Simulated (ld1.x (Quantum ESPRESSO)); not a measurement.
LDA (PZ) TM semilocal dataset for Ag, scalar-relativistic all-electron reference.

```
Element                 : Ag
Generator               : ld1.x (Quantum ESPRESSO) 7.5
Type                    : norm-conserving Troullier–Martins (semilocal form)
Functional              : LDA (PZ)
Relativity              : scalar-relativistic
Frozen core             : [Kr]
Valence charge          : 11
Reference configuration : 4d10 5s1 5p0
Partial waves           : 5s (bound): rc 2.60 bohr; 5p (bound, empty): rc 3.75 bohr; 4d (bound): rc 1.20 bohr
Local potential         : the d channel
Core correction         : Bessel-smoothed model core inside 1.10 bohr
```

All-electron outer shells of the reference configuration (LDA (PZ), scalar-relativistic, ld1.x):

```json
{"shell": "4s", "level (eV)": "-95.08", "outermost node (bohr)": "0.44", "outermost maximum (bohr)": "0.82"}
{"shell": "4p", "level (eV)": "-58.67", "outermost node (bohr)": "0.44", "outermost maximum (bohr)": "0.87"}
{"shell": "4d", "level (eV)": "-7.66", "outermost node (bohr)": "0.43", "outermost maximum (bohr)": "1.04"}
{"shell": "5s", "level (eV)": "-4.72", "outermost node (bohr)": "1.11", "outermost maximum (bohr)": "2.49"}
{"shell": "5p", "level (eV)": "-0.85", "outermost node (bohr)": "1.25", "outermost maximum (bohr)": "3.67"}
```

What the tests gave:

```json
{
 "Cutoffs needed": "80 Ry and 100 Ry (the cutoffs (Ry, on a coarse ladder) from which the occupation-weighted sum of valence levels, in a spherical-Bessel basis at the reference potential, stays within 10 and 1 mRy of its value at 400 Ry)",
 "Ghost test": "no extra level below or beside the all-electron valence levels (s, p, d tested); the semilocal form is local in each channel, so this says nothing of the separable form that plane-wave codes build from it (spherical-Bessel basis up to 400 Ry, 20 bohr box)",
 "Largest excitation error": "-258 meV (all-electron minus pseudo) for 4d8 5s0 5p0, out of 7 test configurations"
}
```

Generation and tests took about 1.7 s on one core of a shared server CPU.
